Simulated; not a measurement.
Reactions of `C=C=C=[N][AlH2]`.

Calculated with an electronic-structure code (gas phase, PBE0-D4/def2-TZVP geometries, no zero-point term in ΔE). CCSD(T)/CBS is the MP2 limit (def2-TZVPP, def2-QZVPP) plus CCSD(T) − MP2 in def2-TZVPP, frozen cores. This one scheme is used for every species. DFT in def2-TZVPP. For Br outer-core shells are correlated without core-valence functions, which leaves a few kJ/mol of doubt a bond. Scalar relativity is left out up to krypton. Each species was taken in one conformer, which may not be the lowest.

```json
{"reaction": "`C=C=C=[N][AlH2]` + `O[SiH](O)Br` → `O[SiH](Br)[O][AlH2]` + `C=C=C=N`", "PBE0-D4 (kJ/mol)": "-43", "r2SCAN-D4 (kJ/mol)": "-44", "MP2/CBS(def2) (kJ/mol)": "-46", "HF/CBS(def2) (kJ/mol)": "-58", "CCSD(T)/CBS(def2) (kJ/mol)": "-53"}
{"reaction": "`C=C=C=[N][AlH2]` + H₂S → `[AlH2][SH]` + `C=C=C=N`", "PBE0-D4 (kJ/mol)": "-8", "r2SCAN-D4 (kJ/mol)": "-4", "MP2/CBS(def2) (kJ/mol)": "0", "HF/CBS(def2) (kJ/mol)": "2", "CCSD(T)/CBS(def2) (kJ/mol)": "-7"}
{"reaction": "`C=C=C=[N][AlH2]` + `N[SiH2]F` → `F[SiH2][NH][AlH2]` + `C=C=C=N`", "PBE0-D4 (kJ/mol)": "14", "r2SCAN-D4 (kJ/mol)": "15", "MP2/CBS(def2) (kJ/mol)": "16", "HF/CBS(def2) (kJ/mol)": "17", "CCSD(T)/CBS(def2) (kJ/mol)": "8"}
{"reaction": "`C=C=C=[N][AlH2]` + `OB1CC1` → `[AlH2][O]B1CC1` + `C=C=C=N`", "PBE0-D4 (kJ/mol)": "-22", "r2SCAN-D4 (kJ/mol)": "-25", "MP2/CBS(def2) (kJ/mol)": "-24", "HF/CBS(def2) (kJ/mol)": "-35", "CCSD(T)/CBS(def2) (kJ/mol)": "-31"}
{"reaction": "`C=C=C=[N][AlH2]` + `[NH2][AlH2]` → `[AlH2][NH][AlH2]` + `C=C=C=N`", "PBE0-D4 (kJ/mol)": "20", "r2SCAN-D4 (kJ/mol)": "22", "MP2/CBS(def2) (kJ/mol)": "23", "HF/CBS(def2) (kJ/mol)": "24", "CCSD(T)/CBS(def2) (kJ/mol)": "15"}
```

Largest T1 diagnostic: 0.016, for `C=C=C=[N][AlH2]`.

Wall-clock times of runs on species here (3 to 11 atoms): PBE0-D4/def2-TZVPP single point (12 runs), 0.25 to 3.8 s each on 2 to 4 threads; MP2/def2-QZVPP single point (9 runs), 6.5 to 25 s each on 2 to 4 threads; CCSD(T)/def2-TZVPP single point (12 runs), 0.3 s to 3.4 min each on 2 to 4 threads; CCSD(T)/def2-QZVPP single point (3 runs), 8 to 77 s each on 2 threads. They ran on various AMD EPYC, Arm Neoverse and Intel Xeon processors (where recorded). Some hosts were shared, and the program was a development build.
